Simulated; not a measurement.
Consider the homolysis of the In–S bond: `C[CH2][In]([NH2])[SH]` → `C[CH2][In][NH2]`• + `[SH]`•.

Computed with an electronic-structure code on PBE0-D4/def2-TZVP structures; ΔE is electronic, products minus reactants. CCSD(T)/CBS adds triple-zeta CCSD(T) − MP2 to the extrapolated MP2 energy (def2 sets, frozen cores). This one scheme is used for every species. Functionals use def2-TZVPP. B3LYP here is the variant with VWN-RPA as its local correlation; programs differ in this. Open shells (•) are unrestricted, without spin–orbit coupling. def2 core potentials past Kr. For In outer-core shells are correlated without core-valence functions, which leaves a few kJ/mol of doubt a bond. One conformer a species, not always the lowest.

`C[CH2][In]([NH2])[SH]`:

Cartesian coordinates in Å:
```
C 0.831 0.456 2.017
C -0.258 0.845 1.027
In -0.204 -0.298 -0.794
N -1.313 -0.027 -2.459
S 1.479 -1.999 -1.029
H 1.831 0.595 1.598
H 0.753 -0.592 2.317
H 0.773 1.060 2.928
H -0.179 1.898 0.743
H -1.253 0.717 1.460
H -2.206 0.436 -2.390
H -1.369 -0.773 -3.136
H 1.114 -2.318 -2.282
```

`C[CH2][In][NH2]`•:

```xyz
11

C    -0.703   -1.121    0.182
C    -1.259    0.112   -0.503
In    0.239    1.762   -0.486
N     2.071    1.116    0.165
H    -0.465   -0.935    1.233
H    -1.423   -1.948    0.161
H     0.211   -1.480   -0.299
H    -2.157    0.497   -0.017
H    -1.497   -0.063   -1.554
H     2.824    1.759    0.360
H     2.160    0.302    0.758
```

`[SH]`•:

Cartesian coordinates in Å:
```
S 0.298 0.601 -0.053
H -0.298 -0.601 0.053
```

Q: What is ΔE at CCSD(T)/CBS? (Estimate.)

A: Computed: +81.4 kcal/mol.

Q: What do these levels give: r2SCAN-D4, PBE0-D4, B3LYP-D4, ωB97X-V, PBE, PBE0, B3LYP, MP2/def2-TZVPP, CCSD(T)/def2-TZVPP, HF/def2-QZVPP, SCS-MP2/def2-QZVPP, CCSD/CBS(def2)? (Best estimate.)

A: The calculation gave: r2SCAN-D4 75.7, PBE0-D4 77.7, B3LYP-D4 73.1, ωB97X-V 80.8, PBE 75.7, PBE0 76.5, B3LYP 71.0, MP2/def2-TZVPP 82.4, CCSD(T)/def2-TZVPP 77.7, HF/def2-QZVPP 54.6, SCS-MP2/def2-QZVPP 82.1, CCSD/CBS(def2) 79.0 kcal/mol.

Largest T1 diagnostic among the species: 0.017.

From PBE to PBE0 (25 % exact exchange), in def2-TZVPP and without D4, ΔE moves by +0.8 kcal/mol. In def2-TZVPP, CCSD(T) changes the Hartree–Fock value by +22.9 kcal/mol (the triples alone add +2.4 kcal/mol) and MP2 changes it by +27.6 kcal/mol; breaking electron pairs costs correlation energy, which Hartree–Fock lacks. The D4 term adds +2.0 kcal/mol with B3LYP and +1.2 kcal/mol with PBE0; it sums over pairs of atoms, weighted by their polarisabilities, and B3LYP, whose exchange is more repulsive, gets the larger term.

Wall times of runs on species here (2 to 13 atoms): PBE0-D4/def2-TZVP vibrational analysis, 3.9 s on 2 threads; MP2/def2-QZVPP single point (2 runs), 3.6 to 7 s each on one NVIDIA H100 GPU, with 2 threads; CCSD(T)/def2-QZVPP single point, 5.5 s on 2 threads; B3LYP-D4/def2-TZVPP single point (3 runs), 0.86 to 10 s each on 2 threads, plus one NVIDIA H100 GPU for one of the runs; wB97X-V/def2-TZVPP single point (3 runs), 1.3 to 20 s each on 2 threads, plus one NVIDIA H100 GPU for one of the runs; PBE0-D4/def2-TZVP relaxation (3 runs), 1.9 to 70 s each on 2 threads, plus one NVIDIA H100 GPU for 2 of the runs. The processor was AMD EPYC 7R13. The hosts and some GPUs were shared with other jobs. The program was a development build.
